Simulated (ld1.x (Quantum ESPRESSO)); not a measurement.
**LDA (PZ) PAW dataset for francium (Fr), scalar-relativistic all-electron reference.**

ld1.x (Quantum ESPRESSO) 7.5 was run on this input:

```
&input
   title='Fr', zed=87., rel=1, dft='PZ', iswitch=3,
   config='[Rn] 6d1 7s0 7p0',
   nld=3, rlderiv=5.10, eminld=-3.0, emaxld=5.0, deld=0.02
 /
 &inputp
   pseudotype=3, lpaw=.true., tm=.true., lloc=-2, rcloc=3.55,
   nlcc=.true., new_core_ps=.true., rcore=2.75,
   which_augfun='BESSEL', rmatch_augfun=2.50,
   file_pseudopw='Fr.UPF', file_wfcaegen='ae.wfc', file_wfcncgen='nc.wfc', file_beta='beta', file_chi='chi', file_wfcusgen='us.wfc'
 /
6
7S  1  0   0.00   0.00  2.85  3.40  0.0
7S  1  0   0.00   1.45  2.85  3.40  0.0
6P  2  1   6.00   0.00  3.20  4.35  0.0
7P  3  1   0.00   0.00  3.20  4.35  0.0
6D  3  2   1.00   0.00  4.45  4.70  0.0
6D  3  2   0.00   3.60  4.45  4.70  0.0
 &test
   configts(1)='6p6 6d1 7s0 7p0'
 /
```

Command:

```bash
ld1.x < Fr.in > Fr.out
```

Output (shortened: banner, matrices, multipoles, cross overlaps and the repeated all-electron block are left out):

```
Program LD1 v.7.5
     --------------------------- All-electron run ----------------------------

     Fr
     scalar relativistic calculation

     atomic number is 87.00
     dft =PZ   lsd =0 sic =0 latt =0  beta=0.20 tr2=1.0E-14
     Exchange-correlation= PZ
                           (   1   1   0   0   0   0   0)
     mesh =1287 r(mesh) = 100.39294 a.u. xmin = -7.00 dx = 0.01250
     1 Ry =  13.60569312 eV, c = 137.03599908

     n l     nl                  e(Ry)          e(Ha)          e(eV)
     1 0     1S 1( 2.00)     -7448.6247     -3724.3123   -101343.7014
     2 0     2S 1( 2.00)     -1362.7570      -681.3785    -18541.2531
     2 1     2P 1( 6.00)     -1151.8911      -575.9455    -15672.2768
     3 0     3S 1( 2.00)      -336.1555      -168.0778     -4573.6292
     3 1     3P 1( 6.00)      -276.7625      -138.3813     -3765.5461
     4 0     4S 1( 2.00)       -81.2967       -40.6483     -1106.0976
     4 1     4P 1( 6.00)       -61.8618       -30.9309      -841.6725
     3 2     3D 1(10.00)      -220.8234      -110.4117     -3004.4553
     5 0     5S 1( 2.00)       -16.3508        -8.1754      -222.4637
     5 1     5P 1( 6.00)       -10.5911        -5.2955      -144.0991
     4 2     4D 1(10.00)       -40.8433       -20.4217      -555.7016
     6 0     6S 1( 2.00)        -2.1460        -1.0730       -29.1976
     5 2     5D 1(10.00)        -4.2795        -2.1397       -58.2255
     4 3     4F 1(14.00)       -18.0104        -9.0052      -245.0433
     6 1     6P 1( 6.00)        -0.9436        -0.4718       -12.8379
     6 2     6D 1( 1.00)        -0.0481        -0.0241        -0.6545
     7 0     7S 1( 0.00)        -0.1933        -0.0967        -2.6300
     7 1     7P 1( 0.00)        -0.0719        -0.0360        -0.9786

     final scf error:  6.7E-15 reached in  31 iterations

     Etot =  -48492.060233 Ry,  -24246.030117 Ha, -659768.090432 eV

     Ekin =   55861.954222 Ry,   27930.977111 Ha,  760040.606394 eV
     Encl = -121869.019929 Ry,  -60934.509964 Ha,-1658112.486353 eV
     Eh   =   18345.898769 Ry,    9172.949385 Ha,  249608.668720 eV
     Exc  =    -830.893295 Ry,    -415.446648 Ha,  -11304.879193 eV

     normalization and overlap integrals

     s(1S/1S) =  1.000000  <r> =   0.0148  <r2> =    0.0003  r(max) =   0.0090
     s(2S/2S) =  1.000000  <r> =   0.0622  <r2> =    0.0046  r(max) =   0.0528
     s(2P/2P) =  1.000000  <r> =   0.0572  <r2> =    0.0040  r(max) =   0.0443
     s(3S/3S) =  1.000000  <r> =   0.1605  <r2> =    0.0295  r(max) =   0.1491
     s(3P/3P) =  1.000000  <r> =   0.1636  <r2> =    0.0311  r(max) =   0.1491
     s(4S/4S) =  1.000000  <r> =   0.3503  <r2> =    0.1384  r(max) =   0.3317
     s(4P/4P) =  1.000000  <r> =   0.3754  <r2> =    0.1600  r(max) =   0.3531
     s(3D/3D) =  1.000000  <r> =   0.1484  <r2> =    0.0258  r(max) =   0.1220
     s(5S/5S) =  1.000000  <r> =   0.7491  <r2> =    0.6276  r(max) =   0.7023
     s(5P/5P) =  1.000000  <r> =   0.8473  <r2> =    0.8069  r(max) =   0.7859
     s(4D/4D) =  1.000000  <r> =   0.3916  <r2> =    0.1766  r(max) =   0.3576
     s(6S/6S) =  1.000000  <r> =   1.7577  <r2> =    3.4664  r(max) =   1.5826
     s(5D/5D) =  1.000000  <r> =   1.0346  <r2> =    1.2226  r(max) =   0.9131
     s(4F/4F) =  1.000000  <r> =   0.3972  <r2> =    0.1864  r(max) =   0.3156
     s(6P/6P) =  1.000000  <r> =   2.2571  <r2> =    5.7887  r(max) =   1.9330
     s(6D/6D) =  1.000000  <r> =   6.7183  <r2> =   57.4393  r(max) =   4.0414
     s(7S/7S) =  1.000000  <r> =   5.3808  <r2> =   33.1387  r(max) =   4.4110
     s(7P/7P) =  1.000000  <r> =   8.5334  <r2> =   83.1709  r(max) =   7.1821

     ------------------------ End of All-electron run ------------------------

     --------------------- Generating PAW atomic setup --------------------

      Generating local potential from pseudized AE potential:
      Matching radius rcloc =   3.5500
      Enforcing V''(0)=0 (lloc=-2)

      Local pseudo, rcloc= 3.522 Estimated cut-off energy=     2.57 Ry

      Computing core charge for nlcc:

       r > 2.78 : true rho core
      Core charge pseudized with two Bessel functions
      Integrated core pseudo-charge :   3.26
      Wfc-us  7S rcutus= 3.435  Estimated cut-off energy=    10.01 Ry
      Wfc-us  7S rcutus= 3.435  Estimated cut-off energy=     5.47 Ry
      Wfc-us  6P rcutus= 4.302  Estimated cut-off energy=     4.76 Ry
      Wfc-us  7P rcutus= 4.302  Estimated cut-off energy=     8.92 Ry
      Wfc-us  6D rcutus= 4.755  Estimated cut-off energy=     4.94 Ry
      Wfc-us  6D rcutus= 4.755  Estimated cut-off energy=     9.63 Ry

     Required augmentation: BESSEL   radius:    2.500000
     Suggested rho cutoff for augmentation:  15.72 Ry

     Estimated PAW energy = -845.907937 Ryd

     ------------------- End of pseudopotential generation -------------------

     Computing logarithmic derivative in   5.09297

       Warning: n=1, l=0 expected 0 nodes, found 1
       Setting wfc to zero for this iteration
       (This warning will only be printed once per wavefunction)

       Zero norm: self consistency problem; state:  3 (l=  0, j=0.0)
     Computing logarithmic derivative in   5.09297
     Computing the partial wave expansion
     R is outside the sphere for l=    0 j= 0.00
     R is outside the sphere for l=    0 j= 0.00
     R is outside the sphere for l=    1 j= 0.00
     R is outside the sphere for l=    1 j= 0.00
     R is outside the sphere for l=    2 j= 0.00
     R is outside the sphere for l=    2 j= 0.00

     ---------------------- Testing the pseudopotential ----------------------

     Fr
     scalar relativistic calculation

     atomic number is 87.00   valence charge is  7.00
     dft = SLA  PZ   NOGX NOGC   lsd =0 sic =0 latt =0  beta=0.20 tr2=1.0E-14
     mesh =1287 r(mesh) = 100.39294 xmin = -7.00 dx = 0.01250

     n l     nl             e AE (Ry)        e PS (Ry)    De AE-PS (Ry)
     2 1     6P   1( 6.00)       -0.94357       -0.94357       -0.00000
     3 2     6D   1( 1.00)       -0.04811       -0.04811       -0.00000
     1 0     7S   1( 0.00)       -0.19330       -0.19330        0.00000
     3 1     7P   1( 0.00)       -0.07192       -0.07192       -0.00000

     eps = 4.7E-15  iter =  1

     Etot =  -48492.060233 Ry,  -24246.030117 Ha, -659768.090432 eV
     Etotps =  -845.907938 Ry,    -422.953969 Ha,  -11509.163817 eV

     Ekin =      54.974179 Ry,      27.487089 Ha,     747.961806 eV
     Encl =     -86.793491 Ry,     -43.396745 Ha,   -1180.885600 eV
     Ehrt =      16.804670 Ry,       8.402335 Ha,     228.639180 eV
     Ecxc =    -830.893296 Ry,    -415.446648 Ha,  -11304.879202 eV
     (Ecc =      -2.245978 Ry,      -1.122989 Ha,     -30.558087 eV)

     ---------------------- End of pseudopotential test ----------------------
```

The ghost test of this file was not conclusive. Its overlap operator is not positive definite in a basis up to 400 Ry (lowest eigenvalue s -0.03), so the file is unfit for use: the generalised eigenproblem breaks down once the basis is large enough, and its test numbers describe a broken file.

Generation and configuration tests took about 4.3 s on one core of a shared server CPU.

Transferability test of the new file with ld1.x, input:

```
&input
   title='Fr', zed=87., rel=1, dft='PZ', iswitch=2,
   config='[Rn] 6d1 7s0 7p0'
 /
 &test
   file_pseudo='Fr.UPF', nconf=9,
   configts(1)='6p6 6d1 7s0 7p0',
   configts(2)='6p6 6d0 7s1 7p0',
   configts(3)='6p6 6d0 7s0 7p0',
   configts(4)='6p6 6d0 7s0.5 7p0',
   configts(5)='6p6 6d0.5 7s0.5 7p0',
   configts(6)='6p5 6d0 7s1 7p0',
   configts(7)='6p6 6d0 7s0 7p1',
   configts(8)='6p6 6d1 7s0 7p0', lsdts(8)=1,
   configts(9)='6p6 6d0 7s1 7p0', lsdts(9)=1
 /
```

```bash
ld1.x < Fr.test.in > Fr.test.out
```

Pseudopotential blocks of its output, shortened (energy terms left out; the distinct warnings before each block abridged to one line each):

```
     Warning: n=1, l=0 expected 0 nodes, found 1
     ---------------------- Testing the pseudopotential ----------------------

     n l     nl             e AE (Ry)        e PS (Ry)    De AE-PS (Ry)
     2 1     6P   1( 6.00)       -0.94357       -0.94357       -0.00000
     3 2     6D   1( 1.00)       -0.04811       -0.04811       -0.00000
     1 0     7S   1( 0.00)       -0.19330       -0.19330        0.00000
     3 1     7P   1( 0.00)       -0.07192       -0.07192       -0.00000

     eps = 4.7E-15  iter =  1

     Etot =  -48492.060233 Ry,  -24246.030117 Ha, -659768.090433 eV
     Etotps =  -845.907938 Ry,    -422.953969 Ha,  -11509.163817 eV

     ---------------------- End of pseudopotential test ----------------------

          BEWARE! Errors in PS-KS equations
     Warning: n=2, l=1 expected 0 nodes, found 1
     Warning: n=3, l=1 expected 1 nodes, found 3
     Warning: n=3, l=2 expected 0 nodes, found 3
     ---------------------- Testing the pseudopotential ----------------------

     n l     nl             e AE (Ry)        e PS (Ry)    De AE-PS (Ry)
     2 1     6P   1( 6.00)       -0.90706       -0.92037        0.01331  !
     3 2     6D   1( 0.00)       -0.02305       -0.02305        0.00000
     1 0     7S   1( 1.00)       -0.17172       -0.17172        0.00000
     3 1     7P   1( 0.00)       -0.04780       -0.04780        0.00000

     eps = 1.0E-16  iter = 15

     Etot =  -48492.206655 Ry,  -24246.103328 Ha, -659770.082607 eV
     Etotps =  -829.762614 Ry,    -414.881307 Ha,  -11289.495494 eV
     dEtot_ae =      -0.146422 Ry
     dEtot_ps =      16.145324 Ry,   Delta E=     -16.291746 Ry

     ---------------------- End of pseudopotential test ----------------------

          ---------------------- Testing the pseudopotential ----------------------

     n l     nl             e AE (Ry)        e PS (Ry)    De AE-PS (Ry)
     2 1     6P   1( 6.00)       -1.29438       -1.29433       -0.00005
     3 2     6D   1( 0.00)       -0.30466       -0.30179       -0.00287
     1 0     7S   1( 0.00)       -0.44096       -0.44096        0.00000
     3 1     7P   1( 0.00)       -0.23988       -0.24045        0.00058

     eps = 5.7E-15  iter =  7

     Etot =  -48491.898450 Ry,  -24245.949225 Ha, -659765.889264 eV
     Etotps =  -845.746229 Ry,    -422.873115 Ha,  -11506.963653 eV
     dEtot_ae =       0.161783 Ry
     dEtot_ps =       0.161709 Ry,   Delta E=       0.000074 Ry

     ---------------------- End of pseudopotential test ----------------------

          BEWARE! Errors in PS-KS equations
     ---------------------- Testing the pseudopotential ----------------------

     n l     nl             e AE (Ry)        e PS (Ry)    De AE-PS (Ry)
     2 1     6P   1( 6.00)       -1.09053       -1.09815        0.00762  !
     3 2     6D   1( 0.00)       -0.15743       -0.15743        0.00000
     1 0     7S   1( 0.50)       -0.30829       -0.30829        0.00000
     3 1     7P   1( 0.00)       -0.15144       -0.15144        0.00000

     eps = 8.0E-15  iter = 34

     Etot =  -48492.087036 Ry,  -24246.043518 Ha, -659768.455109 eV
     Etotps =  -830.811714 Ry,    -415.405857 Ha,  -11303.769228 eV
     dEtot_ae =      -0.026803 Ry
     dEtot_ps =      15.096224 Ry,   Delta E=     -15.123027 Ry

     ---------------------- End of pseudopotential test ----------------------

          BEWARE! Errors in PS-KS equations
     ---------------------- Testing the pseudopotential ----------------------

     n l     nl             e AE (Ry)        e PS (Ry)    De AE-PS (Ry)
     2 1     6P   1( 6.00)       -0.92675       -1.08496        0.15822  !
     3 2     6D   1( 0.50)       -0.03745       -0.15446        0.11701  !
     1 0     7S   1( 0.50)       -0.18385       -0.18385        0.00000
     3 1     7P   1( 0.00)       -0.06207       -0.04504       -0.01703  !

     eps = 9.9E-15  iter = 88

     Etot =  -48492.133057 Ry,  -24246.066529 Ha, -659769.081256 eV
     Etotps =  -845.951435 Ry,    -422.975717 Ha,  -11509.755616 eV
     dEtot_ae =      -0.072824 Ry
     dEtot_ps =      -0.043496 Ry,   Delta E=      -0.029328 Ry

     ---------------------- End of pseudopotential test ----------------------

          BEWARE! Errors in PS-KS equations
     ---------------------- Testing the pseudopotential ----------------------

     n l     nl             e AE (Ry)        e PS (Ry)    De AE-PS (Ry)
     2 1     6P   1( 5.00)       -1.52658       -1.52658        0.00000
     3 2     6D   1( 0.00)       -0.44730       -0.44730        0.00000
     1 0     7S   1( 1.00)       -0.56575       -0.56575        0.00000
     3 1     7P   1( 0.00)       -0.34406       -0.34406        0.00000

     eps = 6.6E-31  iter =  3

     Etot =  -48490.997758 Ry,  -24245.498879 Ha, -659753.634717 eV
     Etotps =  -832.267336 Ry,    -416.133668 Ha,  -11323.573974 eV
     dEtot_ae =       1.062475 Ry
     dEtot_ps =      13.640602 Ry,   Delta E=     -12.578126 Ry

     ---------------------- End of pseudopotential test ----------------------

          ---------------------- Testing the pseudopotential ----------------------

     n l     nl             e AE (Ry)        e PS (Ry)    De AE-PS (Ry)
     2 1     6P   1( 6.00)       -1.01287       -1.00883       -0.00404
     3 2     6D   1( 0.00)       -0.08271       -0.08158       -0.00113
     1 0     7S   1( 0.00)       -0.22832       -0.22832        0.00000
     3 1     7P   1( 1.00)       -0.09558       -0.09563        0.00005

     eps = 6.2E-15  iter = 11

     Etot =  -48492.079417 Ry,  -24246.039708 Ha, -659768.351441 eV
     Etotps =  -845.927495 Ry,    -422.963748 Ha,  -11509.429904 eV
     dEtot_ae =      -0.019184 Ry
     dEtot_ps =      -0.019557 Ry,   Delta E=       0.000373 Ry

     ---------------------- End of pseudopotential test ----------------------

          ---------------------- Testing the pseudopotential ----------------------

     n l     nl             e AE (Ry)        e PS (Ry)    De AE-PS (Ry)
     2 1     6P   1( 3.00)       -0.94097       -0.94075       -0.00022
     3 2     6D   1( 1.00)       -0.05318       -0.05310       -0.00008
     1 0     7S   1( 0.00)       -0.20030       -0.20030        0.00000
     3 1     7P   1( 0.00)       -0.07679       -0.07678       -0.00001
     2 1     6P   2( 3.00)       -0.93384       -0.93361       -0.00022
     3 2     6D   2( 0.00)       -0.03001       -0.02999       -0.00002
     1 0     7S   2( 0.00)       -0.17277       -0.17277        0.00000
     3 1     7P   2( 0.00)       -0.05357       -0.05358        0.00001

     eps = 7.6E-15  iter = 14

     Etot =  -48492.065139 Ry,  -24246.032570 Ha, -659768.157183 eV
     Etotps =  -845.912834 Ry,    -422.956417 Ha,  -11509.230428 eV
     dEtot_ae =      -0.004906 Ry
     dEtot_ps =      -0.004896 Ry,   Delta E=      -0.000010 Ry

     ---------------------- End of pseudopotential test ----------------------

          BEWARE! Errors in PS-KS equations
     ---------------------- Testing the pseudopotential ----------------------

     n l     nl             e AE (Ry)        e PS (Ry)    De AE-PS (Ry)
     2 1     6P   1( 3.00)       -0.90714       -0.90937        0.00223
     3 2     6D   1( 0.00)       -0.03125       -0.03125        0.00000
     1 0     7S   1( 1.00)       -0.18325       -0.18325        0.00000
     3 1     7P   1( 0.00)       -0.05446       -0.05446        0.00000
     2 1     6P   2( 3.00)       -0.90138       -0.90456        0.00318
     3 2     6D   2( 0.00)       -0.00522       -0.00522        0.00000
     1 0     7S   2( 0.00)       -0.14855       -0.14855        0.00000
     3 1     7P   2( 0.00)       -0.03054       -0.03054        0.00000

     eps = 2.5E-26  iter =  7

     Etot =  -48492.214313 Ry,  -24246.107157 Ha, -659770.186803 eV
     Etotps =  -829.693709 Ry,    -414.846854 Ha,  -11288.557985 eV
     dEtot_ae =      -0.154080 Ry
     dEtot_ps =      16.214230 Ry,   Delta E=     -16.368310 Ry

     ---------------------- End of pseudopotential test ----------------------
```
